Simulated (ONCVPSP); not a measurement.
# Mn (Z = 25): ONCV pseudisation with PBEsol, scalar-relativistic reference atom.

manganese (Mn), optimised norm-conserving Vanderbilt (ONCV), made with ONCVPSP 4.0.1 (PBEsol, scalar-relativistic). Core [Ne], reference 3s2 3p6 3d5.5 4s1.5. Waves: 3s+4s: rc 1.35 bohr, ncon 3, nbas 7, qcut 9.1 1/bohr, 2 projectors; 3p: rc 0.85 bohr, ncon 4, nbas 8, qcut 9.2 1/bohr, 1 projector; 3d: rc 1.60 bohr, ncon 5, nbas 9, qcut 9.3 1/bohr, 2 projectors, debl 1.5 Ha. Local part: polynomial inside 0.70 bohr (lpopt 5, dvloc0 -1 Ha). Core correction: none.

All-electron outer shells of the reference configuration (PBEsol, scalar-relativistic, ld1.x):

```csv
shell,level (eV),outermost node (bohr),outermost maximum (bohr)
2p,-627.14,–,0.19
3s,-83.31,0.34,0.74
3p,-52.23,0.31,0.75
3d,-4.91,–,0.76
4s,-4.60,1.06,2.57
```

Problem. Does the generator finish with these settings?

Solution. Yes, a potential is produced and its reference levels are reproduced.

Problem. Estimate the cutoffs (Ha) at which the residual kinetic energy of the hardest occupied pseudo-wave falls to 1 and 0.1 mHa per electron.

Solution. 51 Ha and 249 Ha.

Problem. What does a ghost test show?

Solution. No bound ghost flagged; GHOST(+) flagged for s at 249.2 eV.

Problem. Which valence shell sets the plane-wave cutoff?

Solution. 3p: 51 Ha for 1 mHa per electron, against 38 Ha for 3d.

Its largest configuration-test error is +5.7 meV (3s2 3p6 3d5 4s2). 1 of 4 tests not solved or not reliable.

Time and hardware: the ONCVPSP run behind this took 3.1 s on one thread (processor not recorded).
